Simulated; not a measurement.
Consider the formal exchange of groups at the Sn–H bond: `[OH][SnH]([Cl])[Cl]` + `CC(O)(F)C=N` → `[OH][Sn]([OH])([Cl])[Cl]` + `CC(F)C=N`.

Computed with an electronic-structure code on PBE0-D4/def2-TZVP structures; ΔE is electronic, products minus reactants. CBS: MP2 limit from def2 TZ/QZ plus the TZ coupled-cluster correction, frozen cores. DFT in def2-TZVPP. B3LYP here is the variant with VWN-RPA as its local correlation; programs differ in this. def2 core potentials past Kr. For Sn outer-core shells are correlated without core-valence functions, which leaves a few kJ/mol of doubt a bond. Each species was taken in one conformer, which may not be the lowest.

```csv
level,ΔE (kcal/mol),difference from CCSD(T)/CBS
PBE-D4,-11.6,2.4
r2SCAN-D4,-11.8,2.2
PBE0-D4,-11.0,3.0
B3LYP-D4,-12.6,1.4
ωB97X-V,-11.3,2.7
ωB97M-V,-11.1,2.9
B2PLYP,-13.4,0.6
PBE,-11.6,2.4
PBE0,-11.0,3.0
B3LYP,-12.6,1.4
HF/def2-TZVPP,-11.9,2.1
MP2/def2-TZVPP,-14.1,-0.1
CCSD(T)/def2-TZVPP,-12.5,1.5
HF/def2-QZVPP,-12.5,1.5
HF/CBS(def2),-12.5,1.5
MP2/CBS(def2),-15.7,-1.7
CCSD(T)/CBS,-14.0,0
```

Largest T1 diagnostic among the species: 0.013.

CCSD(T)/CBS has its own doubt, a few kJ/mol and more with outer-core shells, so smaller differences from it don't rank the levels.

Wall-clock times of runs on species here: CCSD(T)/def2-TZVPP single point (4 runs), 5.5 s to 3.9 min each. They ran on 2 to 4 threads of various Arm Neoverse and Intel Xeon processors (where recorded), plus one NVIDIA H100 GPU for one of the runs. Some shared hosts and GPUs; development build.
